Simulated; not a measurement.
Consider the cleavage of the B–As bond: `B[As](C)[SiH3]` + `N=C(O)Cl` → `BOC(=N)Cl` + `C[AsH][SiH3]`.

Gas-phase electronic energies from the program, PBE0-D4/def2-TZVP geometries. CBS: MP2 limit from def2 TZ/QZ plus the TZ coupled-cluster correction, frozen cores. Functionals use def2-TZVPP. B3LYP here is the variant with VWN-RPA as its local correlation; programs differ in this. For As outer-core shells are correlated without core-valence functions, which leaves a few kJ/mol of doubt a bond. Scalar relativity is left out up to krypton. One conformer a species, not always the lowest. Close contacts that the SMILES don't draw, and that count in the energies: H···B 1.36 Å in `B[As](C)[SiH3]`.

CCSD(T)/CBS gives -13.6 kcal/mol.

Task: Another level gave -9.3 kcal/mol. Which?
A. PBE/def2-TZVPP
B. r2SCAN/def2-TZVPP
C. B3LYP/def2-TZVPP
D. CCSD(T)/def2-TZVPP

Result: B. r2SCAN -9.3, CCSD(T)/def2-TZVPP -15.0, B3LYP -18.3, PBE -6.9 kcal/mol.

Largest T1 diagnostic among the species: 0.014.

In def2-TZVPP, CCSD(T) changes the Hartree–Fock value by +17.7 kcal/mol (the triples alone add +2.6 kcal/mol) and MP2 changes it by +21.2 kcal/mol. The D4 term adds +1.3 kcal/mol with B3LYP and +0.6 kcal/mol with PBE0; it sums over pairs of atoms, weighted by their polarisabilities, and B3LYP, whose exchange is more repulsive, gets the larger term. From PBE to PBE0 (25 % exact exchange), in def2-TZVPP and without D4, ΔE moves by −2.2 kcal/mol.

CCSD(T)/CBS has its own doubt, a few kJ/mol and more with outer-core shells, so smaller differences from it don't rank the levels.

Wall times of runs on species here (6 to 12 atoms): PBE0-D4/def2-TZVPP single point (4 runs), 1.9 to 6 s each; PBE0-D4/def2-TZVP relaxation (4 runs), 11 to 73 s each; CCSD(T)/def2-TZVPP single point (4 runs), 30 s to 3.1 min each; PBE0-D4/def2-TZVP vibrational analysis (3 runs), 58 s to 3.9 min each. They ran on 2 to 4 threads of various Arm Neoverse and Intel Xeon processors. The hosts were shared with other jobs. The program was a development build.
